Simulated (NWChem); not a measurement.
```json
[
 {"": "A", "SMILES": "F/C(Br)=C\\Cl", "formula": "C2HBrClF", "geometry optimised at": "PBE-D3(BJ)/def2-SVP"},
 {"": "B", "SMILES": "ClC1CC1", "formula": "C3H5Cl", "geometry optimised at": "PBE0/def2-SVP"},
 {"": "C", "SMILES": "[OH][W]([Cl])(=[S])=[S]", "formula": "WHS2OCl", "geometry optimised at": "PBE0/def2-SVP"},
 {"": "D", "SMILES": "FC1=C(Cl)CC1", "formula": "C4H4ClF", "geometry optimised at": "PBE-D3(BJ)/def2-SVP"}
]
```

Task: Rank by dipole moment, lowest first, as NWChem gives it at TPSSh/def2-SVP; def2 core potentials past Kr. Flexible species stand in one conformer each, which need not be the lowest.

Result: A (1.28 D), B (1.82 D), D (2.10 D), C (2.87 D)
